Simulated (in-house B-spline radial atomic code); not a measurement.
## PBE0 excitations of Rn

Method: PBE0. Computed with a B-spline radial code for spherical atoms: linear response of the closed shell [Xe] 4f14 5d10 6s2 6p6 with the functional's adiabatic kernel; scalar-relativistic (spin-free one-electron X2C), finite nucleus, no spin-orbit coupling, no double excitations, S, P, D and F terms only; shells from n = 4 respond. Only terms of natural parity with L up to 3 were computed.

Spin-orbit coupling is strong here, so these LS terms don't match observed levels.

Command:
```bash
python run_td.py task.json out
```
Settings (radii: box in bohr, nucleus in fm):
```
Z                        86
electrons                86
configuration            [Xe] 4f14 5d10 6s2 6p6
hamiltonian              x2c
method                   pbe0
box_radius               2.5
wall_radius              2.5
rms_radius               5.6915
intervals                62
```

Cost of the run: 5.5 s on 1 thread of Arm Neoverse N1 (shared host).

Confined states, up to the first strongly mixed one, which can leave gaps near the end. Labels give the largest channel, * marks a mixed state, and oscillator strengths are full-response dipole values. Semilocal kernels can invert the small singlet-triplet splittings of Rydberg terms. Energies in eV:

```json
{"state": "6p → 5f 3D", "full response": "15.004", "Tamm-Dancoff": "15.096", "oscillator strength": "-"}
{"state": "6p → 5f 1D", "full response": "18.859", "Tamm-Dancoff": "19.219", "oscillator strength": "-"}
{"state": "6p → 6d 3P", "full response": "39.03", "Tamm-Dancoff": "39.10", "oscillator strength": "-"}
{"state": "6p → 6d 3F", "full response": "39.05", "Tamm-Dancoff": "39.19", "oscillator strength": "-"}
{"state": "6p → 6d 1F", "full response": "?", "Tamm-Dancoff": "?", "oscillator strength": "-"}
{"state": "6s → 5f 3F", "full response": "42.22", "Tamm-Dancoff": "42.24", "oscillator strength": "-"}
{"state": "6s → 5f 1F", "full response": "43.86", "Tamm-Dancoff": "43.94", "oscillator strength": "-"}
{"state": "6p → 6d 1P", "full response": "46.08", "Tamm-Dancoff": "46.82", "oscillator strength": "3.78"}
{"state": "6s → 6d 3D", "full response": "66.31", "Tamm-Dancoff": "66.33", "oscillator strength": "-"}
{"state": "5d → 5f 3P", "full response": "?", "Tamm-Dancoff": "?", "oscillator strength": "-"}
```

(1) Where does 6p → 6d 1F lie?

(2) Where does 5d → 5f 3P lie?

(3) How large is the singlet-triplet splitting of 6p → 5f (D terms) in Tamm-Dancoff?

(4) What polarisabilities and dispersion coefficient does the method give?

Results:

(1) At 41.63 eV in full response, 41.66 eV in Tamm-Dancoff.

(2) At 67.57 eV in full response, 67.61 eV in Tamm-Dancoff.

(3) 4.12 eV, from the unrounded values.

(4) Dipole 3.156 bohr³, quadrupole 11.05 bohr⁵, C6 19.18 hartree·bohr⁶ for two such species.
